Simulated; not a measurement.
C₂H₉FGeSi, SMILES `C[Si](C)(F)[GeH3]`. Total charge 0; spin multiplicity 1. The geometry is a stationary point of PBE0-D4/def2-TZVP.

```xyz
14

C     0.081    0.959   -1.606
Si   -0.389    0.351    0.089
C    -1.465   -1.165    0.002
F    -1.241    1.516    0.808
Ge    1.545   -0.040    1.433
H     0.673    1.875   -1.547
H    -0.812    1.166   -2.202
H     0.674    0.206   -2.133
H    -2.364   -0.965   -0.587
H    -1.775   -1.488    0.999
H    -0.926   -1.991   -0.469
H     2.407   -1.159    0.815
H     1.167   -0.481    2.858
H     2.426    1.217    1.540
```

Question: What is the dipole moment at B3LYP/def2-TZVPP? (Estimate.)

Answer: the program gave: 1.86 D, with components (-0.08, -1.08, -1.51) D in this frame, pointing from negative to positive charge.

Question: And with PBE, r2SCAN, ωB97M-V? (An estimate is asked.)

Answer: Computed: PBE 1.83 D, r2SCAN 1.87 D, ωB97M-V 1.84 D.

Question: Give the Mulliken charges with B3LYP, PBE, r2SCAN in def2-TZVPP. (An estimate is asked.)

Answer: Computed: 
```tsv
atom	B3LYP	PBE	r2SCAN
C1	-0.39	-0.38	-0.31
Si2	0.58	0.47	0.55
C3	-0.39	-0.38	-0.31
F4	-0.33	-0.28	-0.33
Ge5	-0.05	-0.04	-0.03
H6	0.11	0.11	0.08
H7	0.10	0.11	0.08
H8	0.10	0.11	0.08
H9	0.10	0.11	0.08
H10	0.11	0.11	0.08
H11	0.10	0.11	0.08
H12	-0.02	-0.01	-0.02
H13	-0.01	-0.01	-0.01
H14	-0.01	-0.01	-0.01
```

B3LYP here is the variant with VWN-RPA as its local correlation; programs differ in this.

Wall-clock times of runs on this molecule (14 atoms): PBE0-D4/def2-TZVPP single point, 3 s; B97M-V/def2-TZVPP single point, 6 s; wB97M-V/def2-TZVPP single point, 9 s; PBE0-D4/def2-TZVP relaxation, 24 s; PBE0-D4/def2-TZVP vibrational analysis, 2.7 min. They ran on 4 threads of Intel Xeon 6975P-C. The hosts were shared, and the program was a development build.
